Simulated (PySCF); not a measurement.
Molecule: SMILES OCc1cccs1, singlet. Atoms near the plane z = 0.0 Å, at the GFN2-xTB optimised geometry (x, y, z in Å): C2 (-1.4, -1.9, -0.1), C3 (-0.5, -0.7, 0.0), C4 (0.8, -0.7, 0.0), C5 (1.4, 0.6, 0.0), C6 (0.4, 1.6, 0.0), S7 (-1.2, 0.9, 0.0), H9 (-2.4, -1.6, 0.3), H10 (-1.0, -2.7, 0.6), H11 (1.4, -1.6, 0.0), H12 (2.4, 0.8, 0.0), H13 (0.6, 2.7, 0.0).

Computed with PBE0/def2-TZVP (PySCF). Cells within 0.4 Å of a nucleus heavier than hydrogen are left out (blank, or x). The values are rescaled to run from 0 to 1.

```
|0000000000000000000000000|
|0000000000000000000000000|
|0000000000001110000000000|
|0000000000023332100000000|
|0000000001235654310000000|
|0000001223357886420000000|
|0000013445568997531100000|
|0000124567778997543310000|
|0000235788889x98765431000|
|000024689x999x99888642000|
|000024689xx8889xx99742000|
|000023578998779xx98642000|
|0000134678988899876531000|
|0000234568xx99x9864320000|
|0001356678xx99x9864200000|
|0002467889988899864200000|
|00024789xx976789864200000|
|00024678xx875567653100000|
|0001346789864344432000000|
|0000134577764222210000000|
|0000013455543100000000000|
|0000001233331000000000000|
|0000000011110000000000000|
|0000000000000000000000000|
|0000000000000000000000000|
```
Scale: ten equal steps from 0.000 (start of '0') to 1.00 (end of '9'), in the order '0123456789'; x runs from -5.00 to 5.00, y from -5.00 (bottom) to 5.00 (top).

Which quantity is mapped?
A) log10 of the electron density
B) an orbital amplitude
C) electrostatic potential
D) Laplacian of the electron density

A, log10 of the electron density. In full: log10 of the electron density (e/bohr³), floored at −4.
